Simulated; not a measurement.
Species: CH5SSi, charge 0, doublet. CH5SSi (SMILES S([CH2])[SiH3], doublet).
B3LYP-D3(BJ)/def2-TZVP minimum from the program:
```xyz
8

Si     1.1936    -0.0449     0.6178
S     -0.4126    -0.1771    -0.8076
C     -1.7405     0.3969     0.1212
H      2.3938    -0.5236    -0.0979
H      1.3713     1.3543     1.0661
H      0.9090    -0.8951     1.7954
H     -2.7012     0.4359    -0.3675
H     -1.6388     0.7092     1.1487
```
Charge 0, spin multiplicity 2.

Wanted: atomisation energy (electronic, to ground-state atoms), in kJ/mol. UHF or UKS for unpaired electrons; spin-orbit terms are left out. CBS(X,Y): correlation extrapolated as X^-3, Hartree-Fock from the larger set. A bracket is a step between two methods taken in the basis named. The functionals are non-relativistic, so their misses hold any scalar relativity. '+ core + X2C': CCSD(T) terms for core correlation (cc-pwCVTZ, 1s frozen past Ne) and scalar relativity (cc-pVTZ-DK). Where a partner has so few electrons that a lower coupled-cluster level is exact, that level stands in.

CCSD(T)/CBS(cc-pV(T+d)Z,cc-pV(Q+d)Z) + [CCSDT(Q) - CCSD(T)]/cc-pV(D+d)Z + core + X2C gives 2495.4 kJ/mol.

### Question
What does PBE/def2-TZVPD give here, and how do the other levels compare?

### Answer
PBE gives 2497.2 kJ/mol, 1.8 kJ/mol above it. Differences of the others: r2SCAN/def2-TZVPD 12.8; PBE0/def2-TZVPD -17.7; CCSD(T)/CBS(cc-pV(T+d)Z,cc-pV(Q+d)Z) + core + X2C -2.4 kJ/mol. Nearer than PBE: none.
